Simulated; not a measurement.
Neutral bohrium, configuration [Rn] 5f14 6d5 7s2.

Calculated with a radial shooting solver on a logarithmic mesh with Libxc functionals: Dirac Kohn-Sham, B86b exchange with PBE correlation, spin-unpolarised, spherical densities, point nucleus; open shells are shared between the two j in proportion to 2j + 1.

Energy parts (eV):
| part | energy |
|---|---|
| total | -1139822.29 |
| kinetic | 1575314.60 |
| electron-nucleus | -3109890.34 |
| Hartree | 412300.03 |
| exchange-correlation | -17546.59 |

Orbitals (lengths in bohr, moments of r in powers of bohr; <r^-3> diverges for s and p1/2; r(max) is where P^2 peaks):
1s1/2: occ. 2; eigenvalue (eV) -170178.5; r(max) 0.005883; <1/r> 169.8
2s1/2: occ. 2; eigenvalue (eV) -33820.81; r(max) 0.03760; <1/r> 44.62
2p1/2: occ. 2; eigenvalue (eV) -32719.30; r(max) 0.02535; <1/r> 44.30
2p3/2: occ. 4; eigenvalue (eV) -24297.54; <r^-3> 62080; r(max) 0.03652; <1/r> 27.21
3s1/2: occ. 2; eigenvalue (eV) -8932.392; r(max) 0.1077; <1/r> 15.75
3p1/2: occ. 2; eigenvalue (eV) -8441.674; r(max) 0.09868; <1/r> 15.57
3p3/2: occ. 4; eigenvalue (eV) -6425.760; <r^-3> 16500; r(max) 0.1204; <1/r> 11.02
3d3/2: occ. 4; eigenvalue (eV) -5716.776; <r^-3> 2979; r(max) 0.09143; <1/r> 10.92
3d5/2: occ. 6; eigenvalue (eV) -5354.614; <r^-3> 2062; r(max) 0.09686; <1/r> 10.19
4s1/2: occ. 2; eigenvalue (eV) -2477.797; r(max) 0.2386; <1/r> 6.704
4p1/2: occ. 2; eigenvalue (eV) -2249.378; r(max) 0.2337; <1/r> 6.564
4p3/2: occ. 4; eigenvalue (eV) -1685.827; <r^-3> 4726; r(max) 0.2740; <1/r> 5.014
4d3/2: occ. 4; eigenvalue (eV) -1345.948; <r^-3> 826.9; r(max) 0.2601; <1/r> 4.845
4d5/2: occ. 6; eigenvalue (eV) -1251.120; <r^-3> 553.3; r(max) 0.2707; <1/r> 4.584
4f5/2: occ. 6; eigenvalue (eV) -803.8862; <r^-3> 148.0; r(max) 0.2230; <1/r> 4.362
4f7/2: occ. 8; eigenvalue (eV) -776.5545; <r^-3> 135.2; r(max) 0.2276; <1/r> 4.264
5s1/2: occ. 2; eigenvalue (eV) -607.2540; r(max) 0.4792; <1/r> 3.069
5p1/2: occ. 2; eigenvalue (eV) -509.8016; r(max) 0.4866; <1/r> 2.945
5p3/2: occ. 4; eigenvalue (eV) -355.0137; <r^-3> 1289; r(max) 0.5642; <1/r> 2.345
5d3/2: occ. 4; eigenvalue (eV) -217.5501; <r^-3> 199.3; r(max) 0.5884; <1/r> 2.133
5d5/2: occ. 6; eigenvalue (eV) -195.2391; <r^-3> 130.4; r(max) 0.6113; <1/r> 2.026
5f5/2: occ. 6; eigenvalue (eV) -37.8454; <r^-3> 23.04; r(max) 0.6807; <1/r> 1.595
5f7/2: occ. 8; eigenvalue (eV) -33.7661; <r^-3> 20.52; r(max) 0.6948; <1/r> 1.551
6s1/2: occ. 2; eigenvalue (eV) -97.4744; r(max) 0.9753; <1/r> 1.314
6p1/2: occ. 2; eigenvalue (eV) -65.6447; r(max) 1.039; <1/r> 1.189
6p3/2: occ. 4; eigenvalue (eV) -37.8969; <r^-3> 212.2; r(max) 1.247; <1/r> 0.9270
6d3/2: occ. 2; eigenvalue (eV) -5.4694; <r^-3> 15.68; r(max) 1.604; <1/r> 0.6218
6d5/2: occ. 3; eigenvalue (eV) -3.8351; <r^-3> 9.008; r(max) 1.719; <1/r> 0.5653
7s1/2: occ. 2; eigenvalue (eV) -7.3981; r(max) 2.434; <1/r> 0.4426
7p1/2: occ. 0; eigenvalue (eV) -2.3759; r(max) 3.058; <1/r> 0.3268
7p3/2: occ. 0; eigenvalue (eV) -0.8994; <r^-3> 9.402; r(max) 4.125; <1/r> 0.2323

The highest occupied level is 6d5/2 at -3.835 eV. For comparison, the ionisation energy in NIST's Atomic Spectra Database is 7.7 eV (semi-empirical). In exact Kohn-Sham theory the highest level is minus the ionisation energy, but local and semilocal functionals leave it too shallow, through self-interaction and a potential that decays too fast; potentials with the right tail come closer. The density falls to 0.001 e/bohr^3 at r = 4.73 bohr. Summed over all electrons, <r^2> = 85.03 bohr^2, which gives a Langevin (diamagnetic) susceptibility term of -67.3 x 10^-6 cm^3/mol.

Run on one thread of a shared host, so times are rough (Arm Neoverse N1): 0.36 s of CPU time, 0.36 s wall, 15 iterations on 2728 mesh points.

Beside tabulated values, note that spin-unpolarised runs miss the spin-polarisation part of the exchange energy of open shells.
